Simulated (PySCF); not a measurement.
**Variants of one PySCF input: Cl3Se**

Base input, run as `OMP_NUM_THREADS=1 python input.py` with PySCF 2.14:

```python
from pyscf import gto, scf, mp

mol = gto.M(
    atom='Se 0 -0.2614 -0.2869; Cl 0 0.0141 1.8288; Cl 2.1956 0.2902 -0.5868; Cl -2.1956 0.2902 -0.5868',
    basis='6-31g',
    charge=0,
    spin=1,
    verbose=4,
)
mf = scf.UHF(mol)
mf = mf.density_fit(auxbasis='def2-universal-jkfit')
mf.kernel()
mp.MP2(mf).kernel()
mf.dip_moment()
print('orbital energies (hartree):', [e[max(0, n-3):n+3].round(4) for e, n in zip(mf.mo_energy, mol.nelec)])
```

Base result: E(SCF) = -3777.786178 Eh, E(MP2) − E(SCF) = -0.35355 Eh, ⟨S²⟩ = 0.819, μ(SCF) = 1.10 D. No search for the lowest solution was made.

It ran on Arm Neoverse N1 (1 thread, shared host) in 5.1 s, peak memory 0.15 GiB.

Each row names what differs from the base; energies in brackets are changes from the base.

| change | result | wall time (s) |
| --- | --- | --- |
| geometry: coordinates × 1 → coordinates × 2 [spin-contaminated] | the SCF does not converge, then it stops with NotImplementedError after the SCF | 10 |
| basis set: 6-31g → 6-31g* | E(SCF) = -3777.921326 Eh (-3.6775 eV), E(MP2) − E(SCF) = -0.69153 Eh, ⟨S²⟩ = 0.791, μ(SCF) = 1.00 D | 8.1 |
| basis set: 6-31g → tzvp-def2 [unsound on purpose] | stops with BasisNotFoundError (tzvp-def2) | 1 |
| functional: none (Hartree–Fock) → camb3lyp; SCF type: UHF → UKS; step after the SCF: mp2 → analyze | E(SCF) = -3781.778286 Eh, 13 cycles, ⟨S²⟩ = 0.760, μ(SCF) = 1.10 D | 21 |
| geometry: coordinates × 1 → coordinates × 1.03 | E(SCF) = -3777.799038 Eh (-0.3499 eV), E(MP2) − E(SCF) = -0.35297 Eh, ⟨S²⟩ = 0.857, μ(SCF) = 1.22 D | 5.3 |
| charge: 0 → 1; spin (2S): 1 → 2 [another spin of the ion may lie lower] [a high spin state] | E(SCF) = -3777.408813 Eh (+10.2686 eV), E(MP2) − E(SCF) = -0.34553 Eh, ⟨S²⟩ = 2.159 | 5.1 |
| convergence threshold: default → 1e-07 | E(SCF) = -3777.786178 Eh (+0.0000 eV), 15 cycles, E(MP2) − E(SCF) = -0.35355 Eh, ⟨S²⟩ = 0.819, μ(SCF) = 1.09 D | 4.6 |
| geometry: coordinates × 1 → coordinates × 0.8 | E(SCF) = -3777.257307 Eh (+14.3913 eV), 12 cycles, E(MP2) − E(SCF) = -0.32932 Eh, ⟨S²⟩ = 0.759, μ(SCF) = 0.54 D | 4.1 |
| charge: 0 → 2 [another spin of the ion may lie lower] [spin-contaminated] | E(SCF) = -3776.802088 Eh (+26.7785 eV), E(MP2) − E(SCF) = -0.36434 Eh, ⟨S²⟩ = 1.133 | 6.2 |

**Question.** Order these changes by how far they move the SCF energy from the base, largest first: (1) convergence threshold: default → 1e-07; (2) geometry: coordinates × 1 → coordinates × 0.8; (3) geometry: coordinates × 1 → coordinates × 1.03.

**Answer.** (2) +14.3913 eV, (3) -0.3499 eV, (1) +0.0000 eV.
